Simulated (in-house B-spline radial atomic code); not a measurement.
Inner levels of plutonium as electrons are removed. A shift is the extra binding of the orbital against the neutral atom ([Rn] 5f6 7s2). Computed with a radial B-spline atomic code at the basis-set limit: non-relativistic Hartree-Fock, average of the configuration, point nuclei.

This level leaves out relativity, spin-orbit splitting included, which matters for heavy ions.

| ion | configuration | shift of 3s (eV) | shift of 3d (eV) | shift of 3p (eV) | radius of 3s (bohr) | radius of 3d (bohr) | radius of 3p (bohr) | Σ<r²> (bohr²) |
| --- | --- | --- | --- | --- | --- | --- | --- | --- |
| Pu52+ | [Kr] 4d6 | 2548.95 | 2581.2 | 2558.16 | 0.1645 | 0.13503 | 0.15585 | 2.0418 |
| Pu53+ | [Kr] 4d5 | 2639.5 | 2674.7 | 2649.64 | 0.16434 | 0.13487 | 0.15567 | 1.9207 |
| Pu54+ | [Kr] 4d4 | 2730.83 | 2769.06 | 2741.92 | 0.16417 | 0.13471 | 0.15549 | 1.802 |
| Pu55+ | [Kr] 4d3 | 2822.93 | 2864.28 | 2835 | 0.164 | 0.13455 | 0.15531 | 1.6856 |
| Pu56+ | [Kr] 4d2 | 2915.8 | 2960.36 | 2928.88 | 0.16382 | 0.13439 | 0.15512 | 1.5715 |
| Pu57+ | [Kr] 4d1 | 3009.43 | 3057.3 | 3023.56 | 0.16365 | 0.13422 | 0.15493 | 1.4596 |
| Pu58+ | [Ar] 3d10 4s2 4p6 | 3103.84 | 3155.09 | 3119.03 | 0.16347 | 0.13406 | 0.15474 | 1.3499 |
| Pu59+ | [Ar] 3d10 4s2 4p5 | 3194.95 | 3249.65 | 3210.51 | 0.16331 | 0.13391 | 0.15474 | 1.2339 |
| Pu60+ | [Ar] 3d10 4s2 4p4 | 3286.64 | 3344.87 | 3302.61 | 0.16316 | 0.13376 | 0.1546 | 1.1196 |
| Pu61+ | [Ar] 3d10 4s2 4p3 | ? | ? | ? | ? | ? | ? | ? |
| Pu62+ | [Ar] 3d10 4s2 4p2 | 3471.8 | 3537.25 | 3488.59 | 0.16284 | 0.13346 | 0.15431 | 0.89609 |
| Pu63+ | [Ar] 3d10 4s2 4p1 | 3565.25 | 3634.41 | 3582.48 | 0.16268 | 0.1333 | 0.15416 | 0.78681 |
| Pu64+ | [Ar] 3d10 4s2 | ? | ? | ? | ? | ? | ? | ? |
| Pu65+ | [Ar] 3d10 4s1 | 3749.8 | 3828.74 | 3770.55 | 0.16253 | 0.133 | 0.15387 | 0.56962 |
| Pu66+ | [Ar] 3d10 | 3840.82 | 3925.85 | 3864.7 | 0.16243 | 0.13286 | 0.15373 | 0.46159 |
| Pu67+ | [Ar] 3d9 | 3992.53 | 4098.99 | 4019.68 | 0.1618 | 0.13212 | 0.15306 | 0.43707 |
| Pu68+ | [Ar] 3d8 | 4145.32 | 4273.6 | 4175.84 | 0.16117 | 0.13138 | 0.1524 | 0.41309 |
| Pu69+ | [Ar] 3d7 | ? | ? | ? | ? | ? | ? | ? |
| Pu70+ | [Ar] 3d6 | 4454.11 | 4627.25 | 4491.71 | 0.15993 | 0.12994 | 0.15109 | 0.36669 |
| Pu71+ | [Ar] 3d5 | 4610.12 | 4806.28 | 4651.42 | 0.15932 | 0.12923 | 0.15044 | 0.34424 |
| Pu72+ | [Ar] 3d4 | 4767.19 | 4986.78 | 4812.3 | 0.15871 | 0.12853 | 0.14979 | 0.32228 |
| Pu73+ | [Ar] 3d3 | 4925.33 | 5168.75 | 4974.35 | 0.1581 | 0.12784 | 0.14915 | 0.30078 |

Task: Fill in the row of Pu61+.

Result: shift of 3s (eV): 3378.93; shift of 3d (eV): 3440.74; shift of 3p (eV): 3395.3; radius of 3s (bohr): 0.163; radius of 3d (bohr): 0.13361; radius of 3p (bohr): 0.15446; Σ<r²> (bohr²): 1.007.

Task: Fill in the row of Pu64+.

Result: shift of 3s (eV): 3659.28; shift of 3d (eV): 3732.22; shift of 3p (eV): 3676.96; radius of 3s (bohr): 0.16252; radius of 3d (bohr): 0.13315; radius of 3p (bohr): 0.15401; Σ<r²> (bohr²): 0.67913.

Task: Fill in the row of Pu69+.

Result: shift of 3s (eV): 4299.18; shift of 3d (eV): 4449.69; shift of 3p (eV): 4333.19; radius of 3s (bohr): 0.16055; radius of 3d (bohr): 0.13066; radius of 3p (bohr): 0.15174; Σ<r²> (bohr²): 0.38964.

Time and hardware: 23 timed runs behind this took 0.03 to 0.13 s of wall time each (median 0.06 s), on one thread (processor not recorded).
